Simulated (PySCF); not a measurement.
The calculation used PySCF, delta-SCF UKS SCAN, pcX-2 on the ionised atom, pcseg-1 elsewhere, spin-free X2C. Geometries: PBE0-D3(BJ)/def2-SVP; isolated species, one conformer each. Values against the vacuum level.

(1) Rank by computed C 1s binding energy, lowest first.
A. C4 in `[O:1]=[C:2]1[CH2:3][CH2:4][O:5]1`
B. C3 in `[O:1]=[C:2]1[CH2:3][O:4][CH2:5]1`
C. C7 in `[N:1]#[C:2]/[CH:3]=[N:4]/[c:5]1[cH:6][cH:7][n:8][se:9]1`
D. C1 in `[CH3:1][NH:2][AlH2-:3][S+:4]([CH3:5])[CH3:6]`
E. C2 in `[CH2:1]=[CH:2][C:3](=[O:4])[OH:5]`

(2) Rank by computed O 1s binding energy, lowest first.
A. O5 in `[CH2:1]=[CH:2][C:3](=[O:4])[OH:5]`
B. O5 in `[O:1]=[C:2]1[CH2:3][CH2:4][O:5]1`
C. O1 in `[O:1]=[C:2]1[CH2:3][O:4][CH2:5]1`

Answers

(1) D (290.99 eV), E (291.34 eV), C (291.81 eV), B (292.75 eV), A (293.10 eV).

From the lowest up, the atoms are bonded to: N and 3 H (290.99); C (double bond), C and H (291.34); N (aromatic in the SMILES), C (aromatic in the SMILES) and H (291.81); O, C and 2 H (292.75); O, C and 2 H (293.10).

(2) C (538.60 eV), B (539.46 eV), A (540.09 eV).

The highest is bonded to C and H, the lowest to C (double bond); the range is 1.49 eV.

Cost: 5 timed runs behind this (inputs of 9 to 18 atoms) took 20 s to 2.2 min of wall time each (median 33 s), on one thread of Arm Neoverse V1 (where recorded). Some hosts were shared with other jobs, which can slow a run.
